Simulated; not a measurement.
`[NH]=[Nb]([NH2])([NH2])[F]` + `Oc1cccnc1` → `[NH]=[Nb]([NH2])([OH])[F]` + `Nc1cccnc1`  (formal exchange of groups at the Nb–N bond)

Gas-phase electronic energies from the program, PBE0-D4/def2-TZVP geometries. CCSD(T)/CBS adds triple-zeta CCSD(T) − MP2 to the extrapolated MP2 energy (def2 sets, frozen cores). Functionals use def2-TZVPP. B3LYP here is the variant with VWN-RPA as its local correlation; programs differ in this. HSE06 is defined as in plane-wave codes. def2 core potentials past Kr. For Nb outer-core shells are correlated without core-valence functions, which leaves a few kJ/mol of doubt a bond. Each species was taken in one conformer, which may not be the lowest.

```
        level  ΔE (kcal/mol)  difference from CCSD(T)/CBS
  LDA (SPW92)          -16.5                         -0.7
       PBE-D4          -16.2                         -0.4
    r2SCAN-D4          -16.8                         -1.0
   r2SCAN0-D4          -16.7                         -0.9
        B3LYP          -16.5                         -0.7
      r2SCAN0          -16.7                         -0.9
        HSE06          -16.2                         -0.4
      LC-ωPBE          -17.3                         -1.5
HF/def2-TZVPP          -16.6                         -0.8
MP2/CBS(def2)          -16.8                         -1.0
  CCSD(T)/CBS          -15.8                            0
```

Largest T1 diagnostic among the species: 0.020, so the coupled-cluster value is less sure than usual.

At CCSD(T), def2-SVP lies −0.7 kcal/mol from the extrapolated value and def2-TZVPP +0.2 kcal/mol. Leaving LDA and LC-ωPBE aside and taking each functional with its dispersion term where it has one, the values, not all of them listed here, spread over 0.7 kcal/mol, from CAM-B3LYP-D4 to ωB97M-V.

CCSD(T)/CBS has its own doubt, a few kJ/mol and more with outer-core shells, so smaller differences from it don't rank the levels.

Wall times of runs on species here (9 to 13 atoms): PBE-D4/def2-TZVPP single point (4 runs), 2.2 to 7 s each on 2 to 4 threads, plus one NVIDIA H100 GPU for one of the runs; CCSD(T)/def2-TZVPP single point (4 runs), 7 s to 5.7 min each on 2 to 4 threads, plus one NVIDIA H100 GPU for one of the runs. They ran on various AMD EPYC, Arm Neoverse and Intel Xeon processors (where recorded). Some hosts and some GPUs were shared, so the times are rough. The program was a development build.
